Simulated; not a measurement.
Input (CCSD(T)/6-31G):

Input:
```yaml
crystal:
  periodic: [false, false, false]
  atoms:
    - {symbol: Ge, position_ang: [-0.01104719, -0.02428911, 0.76784213]}
    - {symbol: Br, position_ang: [1.09411213, -1.62548576, -0.38711500]}
    - {symbol: Br, position_ang: [-1.08401184, 1.64769295, -0.31491209]}
basis:
  gaussian:
    orbitals: 6-31G
total_charge: 1
magnetization: {spin_polarized: true, initial_magnetization: 1}
correlation: {method: ccsd_t, electrons: outside_noble_gas}
```

End of the output:

```
integrals: 0.12 GiB planned
778 factors; integrals over basis functions are off by at most 5.6e-4 eV
mean field: 0.59 GiB planned
mean field evaluation 1: about -196432.7141 eV, gradient 1.7e1 eV
mean field evaluation 2: about -196432.7207 eV, gradient 1.7e1 eV
mean field evaluation 4: about -196435.0682 eV, gradient 1.8e0 eV
mean field evaluation 8: about -196435.1461 eV, gradient 1.5e-1 eV
mean field evaluation 16: about -196435.1122 eV, gradient 9.1e-1 eV
mean field evaluation 32: about -196433.0740 eV, gradient 1.0e0 eV
mean field evaluation 64: about -196432.9438 eV, gradient 9.5e-3 eV
mean field evaluation 96: about -196431.6537 eV, gradient 6.2e-4 eV
mean field evaluation 128: about -196431.5660 eV, gradient 9.1e-4 eV
mean field evaluation 160: about -196432.8979 eV, gradient 8.6e-1 eV
mean field evaluation 192: about -196431.3835 eV, gradient 4.0e0 eV
mean field evaluation 224: about -196431.6537 eV, gradient 9.7e-3 eV
mean field -196435.14729512 eV, -7218.8585145706 hartree, gradient 5.0e-6 eV, S^2 0.776887; 7 other end points of the search recorded, 0 dependent functions left out
determinant -196435.14729512 eV, -7218.8585145706 hartree, with singles and doubles -196438.87438211 eV, -7218.9954824912 hartree
determinant -196432.98284777 eV, -7218.7789725978 hartree, with singles and doubles -196437.02438494 eV, -7218.9274963493 hartree
determinant -196432.94376076 eV, -7218.7775361764 hartree, with singles and doubles -196436.95597440 eV, -7218.9249823080 hartree
determinant -196432.42776039 eV, -7218.7585735127 hartree, with singles and doubles -196436.21129540 eV, -7218.8976158596 hartree
determinant -196431.73420352 eV, -7218.7330857677 hartree, with singles and doubles -196436.10755510 eV, -7218.8938034739 hartree
determinant -196431.65367604 eV, -7218.7301264373 hartree, with singles and doubles -196435.10729904 eV, -7218.8570447419 hartree
42 core orbitals not correlated
reference -196435.14729512 eV, -7218.8585145706 hartree; 9, 8 occupied and 36, 37 virtual orbitals, 778 factors
second order -3.24673963 eV of doubles, -0.00000000 eV of singles
coupled cluster: 0.16 GiB planned
cycle   1  -3.75680278 eV  change   -4.7e-1 eV  update   1.6e-2
cycle   2  -3.77258402 eV  change   -1.6e-2 eV  update   4.2e-3
cycle   3  -3.77489381 eV  change   -2.3e-3 eV  update   2.0e-3
cycle   4  -3.77606577 eV  change   -1.2e-3 eV  update   1.1e-3
cycle   5  -3.77613315 eV  change   -6.7e-5 eV  update   6.6e-4
cycle   6  -3.77639500 eV  change   -2.6e-4 eV  update   2.7e-4
cycle   7  -3.77636255 eV  change    3.2e-5 eV  update   9.9e-5
cycle   8  -3.77634643 eV  change    1.6e-5 eV  update   3.8e-5
cycle   9  -3.77634076 eV  change    5.7e-6 eV  update   1.4e-5
perturbative correction -0.16129025 eV, -0.0059273073 hartree
Total energy: -196439.08492613 eV, -7219.0032198411 hartree
```
